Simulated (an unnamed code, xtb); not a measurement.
Relaxing a trial structure of CH5GaO3

The starting geometry of this gas-phase singlet was built from a drawn formula by distance geometry; its bonds are those of `O[C](O)(O)[GaH2]`.

```xyz
10

C    -2.6343   -0.0051    1.0007
Ga   -0.8470    1.1409    0.8387
O    -2.1729   -1.3226    0.9007
O    -3.2180    0.5076   -0.1282
O    -3.3759    0.2501    2.1124
H    -2.5456   -1.9186    1.5730
H    -4.1369    0.1350   -0.2915
H    -2.7921    0.0418    2.9379
H     0.0115    1.3648    2.1028
H    -0.4581    1.5580   -0.4041
```

Problem. Where would you expect an optimisation with r2SCAN-D4/def2-SVP to take it?

Solution. It keeps its bonds, and is `O[C](O)(O)[GaH2]`. Distances that change by over a tenth: Ga2–H10 (1.37 → 1.56 Å).

The energy falls by 1.01 eV over 15 steps:

```json
{"step": "1", "E − E(last) (eV)": "1.010"}
{"step": "3", "E − E(last) (eV)": "0.102"}
{"step": "4", "E − E(last) (eV)": "0.073"}
{"step": "6", "E − E(last) (eV)": "0.027"}
{"step": "7", "E − E(last) (eV)": "0.017"}
{"step": "9", "E − E(last) (eV)": "0.004"}
{"step": "10", "E − E(last) (eV)": "0.001"}
{"step": "12", "E − E(last) (eV)": "0.000"}
{"step": "13", "E − E(last) (eV)": "0.000"}
{"step": "15", "E − E(last) (eV)": "0.000"}
```

Final geometry (Å):

| atom | x (Å) | y (Å) | z (Å) |
| --- | --- | --- | --- |
| C | -2.5143 | 0.0562 | 0.9997 |
| Ga | -0.8199 | 1.1117 | 0.8608 |
| O | -2.0014 | -1.2556 | 1.1034 |
| O | -3.3151 | 0.2203 | -0.1204 |
| O | -3.3534 | 0.3379 | 2.0994 |
| H | -2.7307 | -1.8830 | 0.9470 |
| H | -4.2317 | 0.0822 | 0.1751 |
| H | -2.8702 | 0.0898 | 2.9003 |
| H | -0.0931 | 1.4702 | 2.2062 |
| H | -0.2394 | 1.5221 | -0.5292 |

From the same start GFN2-xTB ends elsewhere, differing in Ga2–O3 (2.16 against 2.66 Å here).

The end wasn't checked by frequencies. Run with the unnamed code, 71 s on 2 threads of Intel(R) Xeon(R) Platinum 8259CL CPU @ 2.50GHz (Skylake/Cascade Lake), on a shared host.
